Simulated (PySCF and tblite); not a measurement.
The numbers below are computed, except where a source is named.
System: C8H8O, numbered as in [CH:1]1=[CH:2][C@H:3]2[C@H:4]3[CH:5]=[CH:6][C@@H:7]1[O:8][C@@H:9]23.

Geometries: PBE0-D3(BJ)/def2-SVP; energies: CAM-B3LYP/pcSseg-1 + D3(BJ); zero-point and thermal terms from GFN2-xTB harmonic modes (soft modes blended into free rotors). Rate constants are transition-state-theory values, counting equivalent paths, without tunnelling. (PySCF 2.14 with density fitting, tblite 0.8.)

Problem. What barrier does the Cope rearrangement (breaking C3–C4, making C1–C6) meet, and how fast is it at 298 K?

Solution. The electronic barrier is 11.4 kcal/mol and ΔG‡(298 K) 10.4 kcal/mol, over a C2v saddle with an imaginary mode of 504i cm⁻¹ (GFN2-xTB). With 1 equivalent path, k is 1.5×10⁵ s⁻¹, a mean lifetime of the start of 6.7 µs against this motion.

The run behind this (17 atoms in its input) took 4.7 min of wall time on one thread of Arm Neoverse V1, with a peak memory of 1 GiB. The host was shared, so the time is rough.
